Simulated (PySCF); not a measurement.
## Radial density of Lr¹⁰⁰⁺ (lawrencium, charge +100)

UHF, [He] 2s1, 2S determinant. Computed with PySCF 2.14 in an uncontracted even-tempered set (17 s from 100 bohr⁻², ratio 2.2; 8 p from 150 bohr⁻², ratio 2.4; 5 d from 460 bohr⁻², ratio 2.4; 5 f from 690 bohr⁻², ratio 2.4; 4 g from 1000 bohr⁻², ratio 2.4), with the spin-free X2C one-electron Hamiltonian (Gaussian nucleus).

| r (bohr) | 4πr²ρ (e/bohr) | 4πr²(ρα − ρβ) |
| --- | --- | --- |
| 0.0150 | 63.23 | 0.2429 |
| 0.0252 | 26.91 | 12.6094 |
| 0.0423 | 22.88 | 22.0801 |
| 0.0712 | 6.952 | 6.9482 |
| 0.120 | 0.2122 | 0.2122 |
| 0.201 | 0.0001635 | 0.0002 |

Densities and radii are taken from the X2C orbitals without a picture-change correction, which distorts them close to the nucleus.
